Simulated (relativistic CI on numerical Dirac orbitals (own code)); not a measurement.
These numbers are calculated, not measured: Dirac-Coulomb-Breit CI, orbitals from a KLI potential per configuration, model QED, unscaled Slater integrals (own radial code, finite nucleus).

The strongest absorption lines from the ground level of an ion, among the configurations computed and to levels below about 49200 eV (vacuum wavelength in Å, gf): 0.2540 (5.1e-05), 0.2630 (0.19), 0.2733 (0.0067), 0.3194 (0.06), 0.3225 (0.7), 0.3574 (0.28), 0.3640 (0.023), 0.8576 (0.65).

Problem. Which ion is it?
A. Bh CII
B. Lv CXI
C. Cf XCIII
D. Lv CXIII

Solution. B. Lv CXI has 6 electrons and the ground level 2s2 2p2 3P_0; the strongest line goes to 2s2 2p 3d 3D°_1. The pattern of lines fixes the number of electrons, and along that sequence the line energies rise steadily with the charge (about as its square where n changes within one kind of shell, about linearly where n is kept but much faster in heavy ions where fine structure, which grows about as Z⁴, sets the gap, and irregularly where shells cross), which fixes Z. Configurations outside the model, such as inner-shell arrays, can give stronger lines. At this charge energies of transitions that change n are usually good to better than 1 %, and those within a shell (Δn = 0) to a few per cent.

LS names give the leading component of a level, which can be under half, so a name can repeat, a term be missing and a line seem to break the LS rules.

The run behind this took 0.87 s (wall time) on one thread (processor not recorded).
